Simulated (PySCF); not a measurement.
Isomers of C6H14Si3, one GFN2-xTB conformer each. Single-point energies are computed at PBE0/pcSseg-1 (PySCF, gas phase, no added dispersion term), electronic only.

Question: Rank them by PBE0/pcSseg-1 energy, lowest first (kJ/mol).
A. `[CH2:1]=[CH:2][SiH2:3]/[CH:4]=[C:5](/[CH:6]=[CH2:7])[SiH2:8][SiH3:9]` with C1–C2–Si3–C4 118°, C2–Si3–C4–C5 59°, C4–C5–C6–C7 165°, C4–C5–Si8–Si9 -98°
B. `[CH2:1]=[C:2]([CH3:3])[Si@H:4]1[SiH2:5][CH:6]=[CH:7][CH2:8][SiH2:9]1` with C1–C2–Si4–Si5 121°, C2–Si4–Si5–C6 148°, Si4–Si5–C6–C7 -46°, C6–C7–C8–Si9 72°, C7–C8–Si9–Si4 -64°
C. `[CH2:1]=[CH:2][CH2:3][Si@H:4]([SiH3:5])[SiH2:6][C:7]#[C:8][CH3:9]` with C1–C2–C3–Si4 -98°, C2–C3–Si4–Si5 -175°, C3–Si4–Si6–C7 61°
D. `[CH:1]#[C:2][SiH2:3][SiH2:4][SiH2:5][CH:6]1[CH2:7][CH2:8][CH2:9]1` with C2–Si3–Si4–Si5 58°, Si3–Si4–Si5–C6 178°, Si4–Si5–C6–C7 174°, Si5–C6–C7–C8 -130°, C6–C7–C8–C9 10°, C7–C8–C9–C6 -10°, Si5–C6–C9–C8 131°
E. `[CH:1]#[C:2][SiH2:3][Si@@H:4]([SiH3:5])[CH:6]1[CH2:7][CH2:8][CH2:9]1` with C2–Si3–Si4–Si5 -45°, Si3–Si4–C6–C7 -72°, Si4–C6–C7–C8 -105°, C6–C7–C8–C9 -12°, C7–C8–C9–C6 12°, Si4–C6–C9–C8 104°

Answer: B (0.0), C (123.8), A (145.3), D (167.4), E (172.0).

As drawn, the lowest has a C=C bond outside aromatic rings, which the highest lacks; the highest has a four-membered ring and a C≡C bond, which the lowest lacks. Neighbours about 10 kJ/mol apart or less (C#C[SiH2][SiH2][SiH2]C1CCC1 and C#C[SiH2][Si@@H]([SiH3])C1CCC1) can change places with a better method, another conformer or zero-point energy. GFN2-xTB itself gives, in the same order: 0.0, 76.9, 75.6, 73.0, 63.7. Both levels put the same isomer lowest; measured from each level's own lowest isomer, the values differ by up to 108.3 kJ/mol (C#C[SiH2][Si@@H]([SiH3])C1CCC1: 63.7 against 172.0).

Question: Which frontier levels, dipoles and rotational constants go with these structures?

Answer: 
```
                         SMILES  HOMO (eV, PBE0/pcSseg-1)  LUMO (eV)  dipole (D)        A, B, C (MHz)
 C=C(C)[Si@H]1[SiH2]C=CC[SiH2]1                     -6.91      -0.54        0.66   1457, 724.5, 587.3
   C=CC[Si@H]([SiH3])[SiH2]C#CC                     -7.04      -0.47        1.36  866.6, 650.1, 482.7
C=C[SiH2]/C=C(/C=C)[SiH2][SiH3]                     -7.01      -1.51        0.68   1142, 663.8, 490.5
    C#C[SiH2][SiH2][SiH2]C1CCC1                     -7.60      -0.36        1.32   2098, 368.8, 346.1
 C#C[SiH2][Si@@H]([SiH3])C1CCC1                     -7.60      -0.59        1.10   1173, 664.0, 600.9
```

Timing: 5 timed runs behind this (PBE0/pcSseg-1 NMR shielding; inputs of 23 atoms) took 1.9 to 2.3 min of wall time each (median 2.2 min), on one thread of Arm Neoverse N1. The hosts were shared with other jobs, which can slow a run.
